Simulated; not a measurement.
Mg(OMe)2 (C₂H₆MgO₂). Charge 0, multiplicity 3. Geometry r2SCAN-D4/def2-SVP, that of the neutral singlet; atoms count from 1.

```xyz
11

Mg    0.011    0.007   -0.003
O    -0.189    0.969    1.472
C    -0.354    1.710    2.622
H     0.417    2.502    2.723
H    -0.291    1.084    3.535
H    -1.340    2.220    2.652
O     0.209   -0.957   -1.477
C     0.352   -1.712   -2.621
H     1.353   -1.586   -3.082
H    -0.394   -1.440   -3.397
H     0.226   -2.797   -2.424
```

At PBE0-D4/def2-TZVP a singlet of charge 0 lies 4.34 eV below the triplet at the same geometry.

Question: Estimate the Mulliken populations from the PBE0/def2-TZVP orbitals of the program.

Answer: 
```
atom  charge (e)  spin (α − β)
 Mg1        0.33          0.94
  O2       -0.35          0.41
  C3       -0.23          0.03
  H4        0.13          0.02
  H5        0.15          0.06
  H6        0.13          0.01
  O7       -0.35          0.41
  C8       -0.23          0.03
  H9        0.13          0.00
 H10        0.14          0.03
 H11        0.15          0.06
```
Mulliken values depend strongly on the basis.

Question: Where does the spin sit?

Answer: Summed by element: Mg 0.94, O 0.83, C 0.05, H 0.18, of 2 unpaired in all. Largest on single atoms: Mg1 0.94, O2 0.41, O7 0.41.

Question: And the Mayer bond orders between heavy atoms (over 0.3)?

Answer: Mg1–O2 0.56 (1.77 Å); Mg1–O7 0.56 (1.77 Å); O2–C3 1.01 (1.38 Å); O7–C8 1.00 (1.38 Å).
